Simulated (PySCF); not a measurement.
All values below come from M06-2X/def2-TZVP // B3LYP-D3(BJ)/def2-SVP (PySCF). Gas-phase values, no solvent. Delta-SCF ions had no search for a lower state. Excitations are Tamm–Dancoff values on a coarser integration grid. The basis has no diffuse functions, so Rydberg states are missing or too high.

Reference species (SMILES): `FC(F)(c1ccccc1[SiH3])F` (neutral, multiplicity 1).

```yaml
vertical ionisation energy (Delta-SCF): 9.75 eV
brightest of the four lowest singlets (TDA): 6.28 eV
LUMO: -0.55 eV
HOMO–LUMO gap: 8.37 eV
```

Changed species: `FC(F)(F)c1cccc([SiH3])c1`.

Problem. Predict the effect on the vertical ionisation energy (Delta-SCF), brightest of the four lowest singlets (TDA), LUMO and HOMO–LUMO gap.

Solution. the vertical ionisation energy (Delta-SCF) rises by 0.03 eV, to 9.78 eV; the brightest of the four lowest singlets (TDA) rises by 0.03 eV, to 6.31 eV; the LUMO rises by 0.11 eV, to -0.44 eV; the HOMO–LUMO gap goes up by 0.14 eV, to 8.51 eV.
